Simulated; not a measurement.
The numbers below are computed, except where a source is named.
Ionisation ladder of lead, from Pb44+ to Pb65+. Each ion is in the ground configuration listed by NIST, and IE = E(next ion) - E(this ion). Code: a radial shooting solver on a logarithmic mesh with Libxc functionals. Model: scalar-relativistic Kohn-Sham, PBE, spin-polarised, spherical densities, finite nucleus; open shells are filled with parallel spins first (spin-orbit coupling, left out, can overturn this in heavy ions); Fermi nuclear charge, rms radius 5.5012 fm.

Pb44+: configuration [Kr] 4d2; E (hartree) -19587.7735; IE, Delta-SCF (eV) 2215.2; -e(HOMO) (eV) 2185.1; HOMO 4d up; IE, NIST (eV) 2230; kind theory; error (eV) -14.8
Pb45+: configuration [Kr] 4d1; E (hartree) -19506.3657; IE, Delta-SCF (eV) 2277.9; -e(HOMO) (eV) 2247.8; HOMO 4d up; IE, NIST (eV) 2292; kind theory; error (eV) -14.1
Pb46+: configuration [Kr]; E (hartree) -19422.6531; IE, Delta-SCF (eV) 2591.8; -e(HOMO) (eV) 2562.6; HOMO 4p; IE, NIST (eV) 2543; kind theory; error (eV) +48.8
Pb47+: configuration [Ar] 3d10 4s2 4p5; E (hartree) -19327.4046; IE, Delta-SCF (eV) 2653.5; -e(HOMO) (eV) 2624.4; HOMO 4p down; IE, NIST (eV) 2605; kind theory; error (eV) +48.5
Pb48+: configuration [Ar] 3d10 4s2 4p4; E (hartree) -19229.8907; IE, Delta-SCF (eV) 2714.5; -e(HOMO) (eV) 2685.8; HOMO 4p down; IE, NIST (eV) 2671; kind theory; error (eV) +43.5
Pb49+: configuration [Ar] 3d10 4s2 4p3; E (hartree) -19130.1357; IE, Delta-SCF (eV) 2793.6; -e(HOMO) (eV) 2763.6; HOMO 4p up; IE, NIST (eV) 2735; kind theory; error (eV) +58.6
Pb50+: configuration [Ar] 3d10 4s2 4p2; E (hartree) -19027.4735; IE, Delta-SCF (eV) 2856.6; -e(HOMO) (eV) 2826.8; HOMO 4p up; IE, NIST (eV) 2965; kind theory; error (eV) -108.4
Pb51+: configuration [Ar] 3d10 4s2 4p1; E (hartree) -18922.4959; IE, Delta-SCF (eV) 2918.9; -e(HOMO) (eV) 2889.5; HOMO 4p up; IE, NIST (eV) 3036; kind theory; error (eV) -117.1
Pb52+: configuration [Ar] 3d10 4s2; E (hartree) -18815.2291; IE, Delta-SCF (eV) 3227.2; -e(HOMO) (eV) 3196.7; HOMO 4s; IE, NIST (eV) 3211; kind theory; error (eV) +16.2
Pb53+: configuration [Ar] 3d10 4s1; E (hartree) -18696.6307; IE, Delta-SCF (eV) 3298.7; -e(HOMO) (eV) 3267.9; HOMO 4s up; IE, NIST (eV) 3282; kind semi-emp.; error (eV) +16.6
Pb54+: configuration [Ar] 3d10; E (hartree) -18575.4074; IE, Delta-SCF (eV) 5460.9; -e(HOMO) (eV) 5391.8; HOMO 3d; IE, NIST (eV) 5414; kind theory; error (eV) +46.9
Pb55+: configuration [Ar] 3d9; E (hartree) -18374.7214; IE, Delta-SCF (eV) 5606.2; -e(HOMO) (eV) 5536.6; HOMO 3d down; IE, NIST (eV) 5555; kind theory; error (eV) +51.2
Pb56+: configuration [Ar] 3d8; E (hartree) -18168.6958; IE, Delta-SCF (eV) 5752.5; -e(HOMO) (eV) 5682.4; HOMO 3d down; IE, NIST (eV) 5703; kind theory; error (eV) +49.5
Pb57+: configuration [Ar] 3d7; E (hartree) -17957.2963; IE, Delta-SCF (eV) 5899.5; -e(HOMO) (eV) 5829.0; HOMO 3d down; IE, NIST (eV) 5862; kind theory; error (eV) +37.5
Pb58+: configuration [Ar] 3d6; E (hartree) -17740.4949; IE, Delta-SCF (eV) 6047.0; -e(HOMO) (eV) 5976.4; HOMO 3d down; IE, NIST (eV) 6015; kind theory; error (eV) +32.0
Pb59+: configuration [Ar] 3d5; E (hartree) -17518.2716; IE, Delta-SCF (eV) 6238.0; -e(HOMO) (eV) 6164.8; HOMO 3d up; IE, NIST (eV) 6162; kind theory; error (eV) +76.0
Pb60+: configuration [Ar] 3d4; E (hartree) -17289.0305; IE, Delta-SCF (eV) 6391.3; -e(HOMO) (eV) 6317.6; HOMO 3d up; IE, NIST (eV) 6442; kind theory; error (eV) -50.7
Pb61+: configuration [Ar] 3d3; E (hartree) -17054.1534; IE, Delta-SCF (eV) 6545.6; -e(HOMO) (eV) 6471.5; HOMO 3d up; IE, NIST (eV) 6597; kind theory; error (eV) -51.4
Pb62+: configuration [Ar] 3d2; E (hartree) -16813.6077; IE, Delta-SCF (eV) 6700.6; -e(HOMO) (eV) 6626.1; HOMO 3d up; IE, NIST (eV) 6767; kind theory; error (eV) -66.4
Pb63+: configuration [Ar] 3d1; E (hartree) -16567.3670; IE, Delta-SCF (eV) 6856.0; -e(HOMO) (eV) 6781.4; HOMO 3d up; IE, NIST (eV) 6924; kind theory; error (eV) -68.0
Pb64+: configuration [Ar]; E (hartree) -16315.4139; IE, Delta-SCF (eV) 7531.4; -e(HOMO) (eV) 7467.5; HOMO 3p; IE, NIST (eV) 7362; kind theory; error (eV) +169.4
Pb65+: configuration [Ne] 3s2 3p5; E (hartree) -16038.6384; IE, Delta-SCF (eV) 7668.1; -e(HOMO) (eV) 7604.6; HOMO 3p down; IE, NIST (eV) 7500; kind theory; error (eV) +168.1

Reference values: NIST Atomic Spectra Database (exp. = measured, semi-emp. = semi-empirical, theory = theoretical value adopted there). The ionisation energy per charge of the ion left behind rises most, in proportion, at Pb54+ ([Ar] 3d10), from 61.086 to 99.290 eV. Open shells are spherical and high-spin; term and fine-structure splittings are not resolved. Spin-orbit splitting is averaged out at the scalar-relativistic level.

Cost: 23 timed runs behind this took 0.1 to 0.18 s of wall time each (median 0.12 s), on one thread (processor not recorded).
